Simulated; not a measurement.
```yaml
crystal:
  periodic: [false, false, false]
  atoms:
    - {symbol: Ge, position_ang: [-0.796763, -0.147602, 0.565805]}
    - {symbol: Ge, position_ang: [1.152796, -1.035949, -0.801296]}
    - {symbol: Ge, position_ang: [-0.465369, 2.533341, 2.154072]}
    - {symbol: Ge, position_ang: [-1.624092, -1.985005, -1.758473]}
    - {symbol: O, position_ang: [-0.884942, 3.456151, 3.445639]}
    - {symbol: O, position_ang: [-2.101977, -0.959631, -0.348413]}
    - {symbol: O, position_ang: [-2.677712, -2.805901, -2.713135]}
    - {symbol: O, position_ang: [-1.332462, 0.954807, 1.810948]}
    - {symbol: O, position_ang: [0.165697, -1.970282, -1.965513]}
    - {symbol: O, position_ang: [0.767413, 2.743965, 0.920651]}
    - {symbol: O, position_ang: [2.849071, -1.205884, -1.189935]}
    - {symbol: O, position_ang: [0.328057, 0.613201, -0.699931]}
    - {symbol: O, position_ang: [0.491623, -1.408233, 0.865624]}
    - {symbol: H, position_ang: [0.711612, 2.043985, 0.202873]}
    - {symbol: H, position_ang: [3.417058, -0.826944, -0.488917]}
basis:
  gaussian: {orbitals: def2-TZVP}
magnetization: {spin_polarized: true, initial_magnetization: 2}
hamiltonian: {xc: pbe0, dispersion: d4}
scf: {omitted_lower_state_checks: [starts]}
output: {orbitals: {seedname: orbitals}}
```

```sh
$ dft run in.yaml --threads 4 --pin off --events-out ev --progress --plain --max-ram 6963MiB
```

(1) Does this run fit into the memory that it is given?

Results:

(1) No. It has 483 basis functions, and the program plans for 9 GiB where 7 GiB are given.

Cost: the PBE0-D4/def2-TZVP single point behind this (15 atoms in its input) lasted 20 s of wall time on 4 threads of Intel Xeon at 2.5 GHz. The host was shared with other jobs. The program was a development build.
